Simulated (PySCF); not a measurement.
PySCF input (M06-2X/def2-TZVPD):

```python
from pyscf import gto, scf, dft

mol = gto.M(
    atom='''
    S     0.00772624   -0.71426207    0.01342400
    S     1.69691910    0.37510159   -0.02943034
    S    -1.70464534    0.33916048    0.01600634
    ''',
    basis='def2-tzvpd',
    charge=0,
    spin=0,
    verbose=4,
)

mf = dft.RKS(mol, xc='m062x').density_fit(auxbasis='def2-universal-jkfit')
mf.grids.level = 4
mf.conv_tol = 1e-9
mf.max_cycle = 100
mf.max_memory = 1500
mf.kernel()
if not mf.converged:
    mf = mf.newton()
    mf.kernel(mf.make_rdm1())
mf.analyze()
```

Output:

```
PySCF version 2.14.0

[INPUT] verbose = 4
[INPUT] num. atoms = 3
[INPUT] num. electrons = 48
[INPUT] charge = 0
[INPUT] spin (= nelec alpha-beta = 2S) = 0
[INPUT] symmetry False subgroup None
[INPUT] Mole.unit = angstrom
[INPUT] Symbol           X                Y                Z      unit          X                Y                Z       unit  Magmom
[INPUT]  1 S      0.007726240000  -0.714262070000   0.013424000000 AA    0.014600477573  -1.349759693465   0.025367683496 Bohr   0.0
[INPUT]  2 S      1.696919100000   0.375101590000  -0.029430340000 AA    3.206712354543   0.708839273989  -0.055615282353 Bohr   0.0
[INPUT]  3 S     -1.704645340000   0.339160480000   0.016006340000 AA   -3.221312832116   0.640920419476   0.030247598857 Bohr   0.0

nuclear repulsion = 174.584832832303
number of shells = 48
number of NR pGTOs = 216
number of NR cGTOs = 138
basis = def2-tzvpd
ecp = {}

******** <class 'pyscf.df.df_jk.DFRKS'> ********
method = DFRKS
initial guess = minao
damping factor = 0
level_shift factor = 0
DIIS = <class 'pyscf.scf.diis.CDIIS'>
diis_start_cycle = 1
diis_space = 8
diis_damp = 0
SCF conv_tol = 1e-09
SCF conv_tol_grad = None
SCF max_cycles = 100
direct_scf = False
XC library pyscf.dft.libxc version 7.1.2
    S. Lehtola, C. Steigemann, M. J. T. Oliveira, and M. A. L. Marques,  SoftwareX 7, 1–5 (2018)
XC functionals = m062x
    Y. Zhao and D. G. Truhlar,  Theor. Chem. Acc. 120, 215 (2008)
    Y. Zhao and D. G. Truhlar,  Theor. Chem. Acc. 120, 215 (2008)
radial grids:
    Treutler-Ahlrichs [JCP 102, 346 (1995); DOI:10.1063/1.469408] (M4) radial grids

becke partition: Becke, JCP 88, 2547 (1988); DOI:10.1063/1.454033
pruning grids: <function nwchem_prune>
grids dens level: 4
symmetrized grids: False
atomic radii adjust function: <function treutler_atomic_radii_adjust>
small_rho_cutoff = 0
Set gradient conv threshold to 3.16228e-05
Initial guess from minao.
tot grids = 86072
******** <class 'pyscf.df.df.DF'> ********
auxbasis = def2-universal-jkfit
init E= -1194.7386045053
  HOMO = -0.282168733940341  LUMO = -0.199279001350359  gap/eV = 2.25554
cycle= 1 E= -1194.48313973575  delta_E= 0.255  |g|= 0.401  |ddm|= 1.74
  HOMO = -0.313535691980294  LUMO = -0.175714629118954  gap/eV = 3.75030
cycle= 2 E= -1194.41222821655  delta_E= 0.0709  |g|= 0.653  |ddm|= 0.797
  HOMO = -0.324066150202493  LUMO = -0.153089579163318  gap/eV = 4.65251
cycle= 3 E= -1194.5314947063  delta_E= -0.119  |g|= 0.0268  |ddm|= 0.507
[...]
cycle= 11 E= -1194.53175698045  delta_E= -8.84e-11  |g|= 3.58e-06  |ddm|= 2.42e-05
  HOMO = -0.321982452226342  LUMO = -0.147790013355166  gap/eV = 4.74002
Extra cycle  E= -1194.53175698046  delta_E= -1.02e-11  |g|= 3.15e-06  |ddm|= 7.03e-06
converged SCF energy = -1194.53175698046
**** SCF Summaries ****
Total Energy =                       -1194.531756980456976
Nuclear Repulsion Energy =             174.584832832302993
One-electron Energy =                -1996.798660676298596
Two-electron Energy =                  627.682070863538684
Two-electron Coulomb Energy =          704.610710915087338
DFT Exchange-Correlation Energy =      -76.928640051548655
HOMO-LUMO gap [eV] =                     4.740017695888813
**** MO energy ****
MO #1   energy= -90.0450849588194  occ= 2
MO #2   energy= -89.9454258131968  occ= 2
MO #3   energy= -89.9454215504632  occ= 2
MO #4   energy= -8.39196596612592  occ= 2
MO #5   energy= -8.3009899294005   occ= 2
MO #6   energy= -8.30097723704778  occ= 2
MO #7   energy= -6.31002011058683  occ= 2
MO #8   energy= -6.30951171120318  occ= 2
MO #9   energy= -6.3072771106264   occ= 2
MO #10  energy= -6.21991093480506  occ= 2
MO #11  energy= -6.21990800062275  occ= 2
MO #12  energy= -6.2184606709602   occ= 2
MO #13  energy= -6.21845608769292  occ= 2
MO #14  energy= -6.21433711594294  occ= 2
MO #15  energy= -6.214334571671    occ= 2
MO #16  energy= -0.950909382907362 occ= 2
MO #17  energy= -0.810898700802081 occ= 2
MO #18  energy= -0.677933637092526 occ= 2
MO #19  energy= -0.484330893571755 occ= 2
MO #20  energy= -0.463631804912088 occ= 2
MO #21  energy= -0.448491714199225 occ= 2
MO #22  energy= -0.327012823992215 occ= 2
MO #23  energy= -0.323302495966479 occ= 2
MO #24  energy= -0.321982452226342 occ= 2
MO #25  energy= -0.147790013355166 occ= 0
MO #26  energy= -0.0304246688538043 occ= 0
MO #27  energy= 0.0013177864884959 occ= 0
MO #28  energy= 0.0232887332575553 occ= 0
MO #29  energy= 0.0339235556787722 occ= 0
MO #30  energy= 0.0342629948056048 occ= 0
MO #31  energy= 0.0366328980953799 occ= 0
MO #32  energy= 0.054075672997518  occ= 0
MO #33  energy= 0.0572094598980857 occ= 0
MO #34  energy= 0.0572899010466166 occ= 0
MO #35  energy= 0.0619292080769382 occ= 0
MO #36  energy= 0.0630973755354577 occ= 0
MO #37  energy= 0.0820204738479862 occ= 0
MO #38  energy= 0.130206357863945  occ= 0
MO #39  energy= 0.138858234336192  occ= 0
MO #40  energy= 0.148653699170216  occ= 0
MO #41  energy= 0.161853604863954  occ= 0
MO #42  energy= 0.168072014119583  occ= 0
MO #43  energy= 0.190578723687582  occ= 0
MO #44  energy= 0.206571830340431  occ= 0
MO #45  energy= 0.212695500210782  occ= 0
MO #46  energy= 0.21682277332512   occ= 0
MO #47  energy= 0.227542874744336  occ= 0
MO #48  energy= 0.227693307963326  occ= 0
MO #49  energy= 0.257073468943065  occ= 0
MO #50  energy= 0.269988241627113  occ= 0
MO #51  energy= 0.274147385019536  occ= 0
MO #52  energy= 0.28904894210247   occ= 0
MO #53  energy= 0.289236531879045  occ= 0
MO #54  energy= 0.315670251147921  occ= 0
MO #55  energy= 0.368738263191677  occ= 0
MO #56  energy= 0.403473678156786  occ= 0
MO #57  energy= 0.413698465327636  occ= 0
MO #58  energy= 0.423039222710306  occ= 0
MO #59  energy= 0.4491013023875    occ= 0
MO #60  energy= 0.455061893850879  occ= 0
MO #61  energy= 0.469340760589339  occ= 0
MO #62  energy= 0.515775736713119  occ= 0
MO #63  energy= 0.517935313838355  occ= 0
MO #64  energy= 0.525537492681292  occ= 0
MO #65  energy= 0.534368852137935  occ= 0
MO #66  energy= 0.541424611150854  occ= 0
MO #67  energy= 0.5431106633436    occ= 0
MO #68  energy= 0.549938155001277  occ= 0
MO #69  energy= 0.550729688710882  occ= 0
MO #70  energy= 0.558730363262289  occ= 0
MO #71  energy= 0.593067537040817  occ= 0
MO #72  energy= 0.61174973834702   occ= 0
MO #73  energy= 0.62838528230102   occ= 0
MO #74  energy= 0.665948115664667  occ= 0
MO #75  energy= 0.675087840869141  occ= 0
MO #76  energy= 0.682045284019047  occ= 0
MO #77  energy= 0.764139281689477  occ= 0
MO #78  energy= 0.791936544594042  occ= 0
MO #79  energy= 0.798868577092509  occ= 0
MO #80  energy= 1.07129124687033   occ= 0
MO #81  energy= 1.1675518958118    occ= 0
MO #82  energy= 1.41292787200818   occ= 0
MO #83  energy= 1.44677926212271   occ= 0
MO #84  energy= 1.47273168274862   occ= 0
MO #85  energy= 1.47432250496252   occ= 0
MO #86  energy= 1.49353244434828   occ= 0
MO #87  energy= 1.52662633114177   occ= 0
MO #88  energy= 1.53509076428367   occ= 0
MO #89  energy= 1.59361482507041   occ= 0
MO #90  energy= 1.59814288900763   occ= 0
MO #91  energy= 1.59850378758186   occ= 0
MO #92  energy= 1.62098770212766   occ= 0
MO #93  energy= 1.62125564968083   occ= 0
MO #94  energy= 1.62212411148719   occ= 0
MO #95  energy= 1.63126670345228   occ= 0
MO #96  energy= 1.6356856468356    occ= 0
MO #97  energy= 1.63611669990276   occ= 0
MO #98  energy= 1.64242911987885   occ= 0
MO #99  energy= 1.64980248166961   occ= 0
MO #100 energy= 1.65887307095629   occ= 0
MO #101 energy= 1.67260332545985   occ= 0
MO #102 energy= 1.67321680039924   occ= 0
MO #103 energy= 1.67805820557378   occ= 0
MO #104 energy= 1.69005761285355   occ= 0
MO #105 energy= 1.69462398210663   occ= 0
MO #106 energy= 1.7421505996424    occ= 0
MO #107 energy= 1.80077876552538   occ= 0
[...]
```

This state (charge 0, singlet) is run at the relaxed geometry of the species with charge -1 and multiplicity 2.
